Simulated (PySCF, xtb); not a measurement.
B(Me)(vinyl)(NH2) (C3H8BN), SMILES C=CB(C)N. The values are those of a single conformer.

Harmonic wavenumbers (cm⁻¹) from xtb 6.7.1 with GFN2-xTB at its own minimum, in rising order: 64, 75, 202, 283, 317, 449, 521, 601, 629, 716, 832, 865, 875, 920, 1022, 1044, 1158, 1300, 1382, 1396, 1430, 1502, 1509, 1541, 1669, 3013, 3017, 3024, 3031, 3066, 3081, 3482, 3519.

Task: What does B3LYP-D3(BJ)/def2-SVP (PySCF 2.14.0) give at its own minimum? (An estimate is asked for; the answer gives what the named calculation found.)

Result: 86, 122, 215, 307, 351, 476, 544, 563, 681, 716, 848, 866, 896, 976, 1030, 1055, 1177, 1299, 1321, 1375, 1434, 1440, 1458, 1600, 1683, 3012, 3080, 3100, 3103, 3112, 3192, 3583, 3683. Paired by order, the mean absolute difference is 40 cm⁻¹ and the zero-point energies are 68.0 and 69.2 kcal/mol.
